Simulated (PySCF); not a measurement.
Someone meant to run CASSCF(2,3)/STO-3G in PySCF on C3H9BFN, singlet, at a GFN2-xTB geometry.

Here is a job for PySCF.
```python
from pyscf import gto, scf, mcscf
import numpy

mol = gto.Mole()
mol.atom = '''
    B     0.80856582    0.29316021    1.44591634
    F     0.34478563    0.66448321    2.64493958
    H     1.96038552    0.12908256    1.31855056
    N    -0.10938026    0.12673727    0.43003149
    C     0.12558698   -0.26537757   -0.94441834
    C    -0.59989316   -1.57634871   -1.25269586
    C    -0.32634696    0.84353384   -1.89629700
    H    -1.08826845    0.28910530    0.62446932
    H     1.20431052   -0.41624226   -1.05317219
    H    -0.38289693   -1.89807779   -2.26761360
    H    -0.27919893   -2.35319865   -0.56314549
    H    -1.67566671   -1.44569730   -1.15286065
    H    -0.10366104    0.57213765   -2.92460146
    H    -1.39846740    1.00650188   -1.80505683
    H     0.18714437    1.77223245   -1.66036078
'''
mol.basis = 'sto-3g'
mol.verbose = 4
mol.build()

mf = scf.RHF(mol)
mf.kernel()
mc = mcscf.CASSCF(mf, 2, 3)
mc.fix_spin_(ss=0.0)
mc.kernel()
occ = numpy.linalg.eigvalsh(mc.fcisolver.make_rdm1(mc.ci, mc.ncas, mc.nelecas))[::-1]
ss = mc.fcisolver.spin_square(mc.ci, mc.ncas, mc.nelecas)[0]
print('natural occupations', occ.round(4), ' <S^2>', round(ss, 4))
```

The log (banner, timings and long lists left out):

```
******** <class 'pyscf.scf.hf.RHF'> ********
method = RHF
initial guess = minao
damping factor = 0
level_shift factor = 0
DIIS = <class 'pyscf.scf.diis.CDIIS'>
diis_start_cycle = 1
diis_space = 8
diis_damp = 0
SCF conv_tol = 1e-09
SCF conv_tol_grad = None
SCF max_cycles = 50
direct_scf = True
direct_scf_tol = 1e-13
Set gradient conv threshold to 3.16228e-05
Initial guess from minao.
init E= -294.658593508412
  HOMO = -0.249101098861406  LUMO = 0.214694750552525  gap/eV = 12.62053
cycle= 1 E= -293.646337327855  delta_E= 1.01  |g|= 0.437  |ddm|= 4.48
  HOMO = -0.285460816680093  LUMO = 0.354796768511338  gap/eV = 17.42230
cycle= 2 E= -293.722445834962  delta_E= -0.0761  |g|= 0.106  |ddm|= 0.756
  HOMO = -0.321148919456468  LUMO = 0.367696560611096  gap/eV = 18.74444
cycle= 3 E= -293.726542888363  delta_E= -0.0041  |g|= 0.027  |ddm|= 0.163
  HOMO = -0.320694205092113  LUMO = 0.36218687723132  gap/eV = 18.58214
cycle= 4 E= -293.726896976643  delta_E= -0.000354  |g|= 0.00395  |ddm|= 0.0586
  HOMO = -0.322175104709354  LUMO = 0.362076075978961  gap/eV = 18.61942
cycle= 5 E= -293.726906313735  delta_E= -9.34e-06  |g|= 0.00162  |ddm|= 0.00749
  HOMO = -0.321839780914146  LUMO = 0.362237423168732  gap/eV = 18.61469
cycle= 6 E= -293.726907977663  delta_E= -1.66e-06  |g|= 0.000344  |ddm|= 0.00374
  HOMO = -0.32200044569249  LUMO = 0.362123075200181  gap/eV = 18.61595
cycle= 7 E= -293.726908062802  delta_E= -8.51e-08  |g|= 5.16e-05  |ddm|= 0.000889
  HOMO = -0.321998173870583  LUMO = 0.362126903957899  gap/eV = 18.61599
cycle= 8 E= -293.726908064683  delta_E= -1.88e-09  |g|= 1.16e-05  |ddm|= 0.000126
  HOMO = -0.321996505229204  LUMO = 0.362130238051342  gap/eV = 18.61604
cycle= 9 E= -293.726908064769  delta_E= -8.63e-11  |g|= 3.11e-06  |ddm|= 2.55e-05
  HOMO = -0.321996614149857  LUMO = 0.362130484162033  gap/eV = 18.61605
Extra cycle  E= -293.726908064776  delta_E= -6.59e-12  |g|= 1.26e-06  |ddm|= 5.48e-06
converged SCF energy = -293.726908064776
Traceback (most recent call last):
  File "input.py", line 30, in <module>
  File "site-packages/pyscf/mcscf/mc1step.py", line 870, in kernel
  File "site-packages/pyscf/mcscf/casci.py", line 875, in check_sanity
  File "site-packages/pyscf/mcscf/casci.py", line 825, in ncore
AssertionError
```

### Question
What went wrong, and how is it mended?

### Answer
The numbers of orbitals and electrons are swapped; PySCF takes orbitals first. The run stops with an error: `AssertionError`. Mend: CASSCF(mf, 3, 2).
```diff
 mf.kernel()
-mc = mcscf.CASSCF(mf, 2, 3)
+mc = mcscf.CASSCF(mf, 3, 2)
 mc.fix_spin_(ss=0.0)
```
The mended run converges to -293.73543 Eh.
